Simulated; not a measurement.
Kinetic energies: the exact non-interacting value of the Kohn-Sham orbitals and orbital-free approximations, as 100 (|E| - |E exact|)/|E exact|, negative where the magnitude is too small. Species: Ce4+ [Xe]; Cn [Rn] 5f14 6d10 7s2; N3+ [He] 2s2; Am+ [Rn] 5f7 7s1; Bi [Hg] 6p3. Calculated with a radial shooting solver on a logarithmic mesh with Libxc functionals: non-relativistic Kohn-Sham, r2SCAN, spin-polarised, spherical densities, point nucleus; meta-GGA in the generalised Kohn-Sham scheme. Every spin shell is full or empty, so the densities are truly spherical. Functionals are evaluated on that one density, not self-consistently.

functional,Ce4+,Cn,N3+,Am+,Bi
exact (hartree),8564.24,40936.9,51.0735,27695.4,20095.4
Thomas-Fermi,-5.12,-4.13,-10.50,-4.35,-4.55
TF + vW/9,-0.71,-0.62,-0.49,-0.63,-0.66
TF + vW/5,+2.81,+2.19,+7.52,+2.34,+2.45
revAPBEK,+0.23,+0.17,+0.33,+0.19,+0.20
Thakkar,-0.66,-0.86,-0.28,-0.80,-0.77
Pearson,-0.92,-0.73,-4.62,-0.77,-0.81
PG1,+14.19,+10.91,+44.14,+11.63,+12.25
DePristo-Kress,-0.15,-0.19,-1.83,-0.18,-0.18

Cost: 5 timed runs behind this needed 0.13 to 0.53 s of wall time each (median 0.44 s), on one thread (processor not recorded).
